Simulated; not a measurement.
The numbers below are computed, except where a source is named.
All-electron atom: the actinium ion Ac26+ in [Kr] 4d10 4f14 5s1.5 5p1.5 (fractional occupations, a model configuration).

Code: a radial shooting solver on a logarithmic mesh with Libxc functionals. Model: scalar-relativistic Kohn-Sham, r2SCAN, spin-unpolarised, spherical densities, finite nucleus; meta-GGA in the generalised Kohn-Sham scheme; Fermi nuclear charge, rms radius 5.6697 fm.

Energy parts (Ry):
total: -50823.4630
kinetic: 59015.6237
electron-nucleus: -124802.8002
Hartree: 15802.3599
exchange-correlation: -838.6465

Orbitals (lengths in bohr, moments of r in powers of bohr; r(90%) holds 90 % of the orbital's charge):
orbital,occ.,eigenvalue (Ry),r(90%)
1s,2,-7923.766,0.0264
2s,2,-1506.289,0.0939
2p,6,-1273.461,0.0909
3s,2,-413.1085,0.228
3p,6,-347.5988,0.237
3d,10,-287.7287,0.223
4s,2,-138.6011,0.479
4p,6,-116.9193,0.517
4d,10,-93.98703,0.547
4f,14,-69.42527,0.561
5s,1.5,-62.55745,0.918
5p,1.5,-54.86985,0.996
5d,0,-46.13165,1.09
5f,0,-37.03326,1.21
6s,0,-35.89446,1.52
6p,0,-32.33130,1.64

The highest occupied level is 5p at -746.54 eV. The electron density at the nucleus is 5.306e+06 e/bohr^3 (large components only). The density falls to 0.001 e/bohr^3 at r = 1.48 bohr.

Time and hardware: the calculation behind this needed 0.19 s on one thread of Arm Neoverse N1. The host was shared with other jobs, which can slow a run.
